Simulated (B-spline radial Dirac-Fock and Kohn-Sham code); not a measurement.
## Binding energies of Bk at several levels of theory

System: atomic berkelium, [Rn] 5f9 7s1 7p1 (an excited configuration).

The density-functional columns are spherical, spin-unpolarised Dirac-Kohn-Sham results without Breit or QED terms: −ε is minus the orbital energy of the initial state and ΔSCF the difference of two total energies. The reference in the last column comes from relaxed Dirac-Fock hole states (ΔSCF) with Breit and QED corrections and a finite nucleus. All numbers are from a B-spline atomic structure program, in eV; a selection of levels is shown. For the 1s level of heavy atoms much of the gap between ΔSCF and the reference is the Breit and QED part, -888.3 eV here; for other levels the error of the functional can be larger.

```
level    LDA −ε  LDA ΔSCF  Dirac-Fock
    K  131605.8  132445.7    131555.0
   L1   25089.6   25250.4     25271.9
   L2   24277.7   24491.6     24376.0
   L3   19286.8   19445.6     19439.9
   M1    6440.1    6486.6      6559.3
   M2    6061.0    6112.2      6153.0
   M3    4895.2    4937.5      4990.4
   M4    4290.9    4343.0      4360.6
   M5    4061.6    4110.8      4134.9
   N1    1690.0    1709.1      1760.4
   N2    1514.8    1534.1      1573.7
   N3    1202.6    1219.5      1259.9
   N4     923.1     940.3       964.9
   N5     866.7     883.3       908.3
   N6     498.2     515.8       518.1
   N7     482.8     500.2       503.2
   O1     384.6     393.4       410.5
   O2     313.4     321.9       333.4
   O3     234.3     242.0       255.9
   O4     129.6     136.8       140.7
   O5     117.8     124.9       129.1
 O6,7      5.31     10.90        7.64
   P2     35.06     40.17       38.98
   P3     22.86     27.49       26.35
   Q1      5.19      7.77        6.60
 Q2,3      1.80      3.55        3.05
```

Values without a named source are computed, but for edge energies of neutral atoms, which are taken from tables.
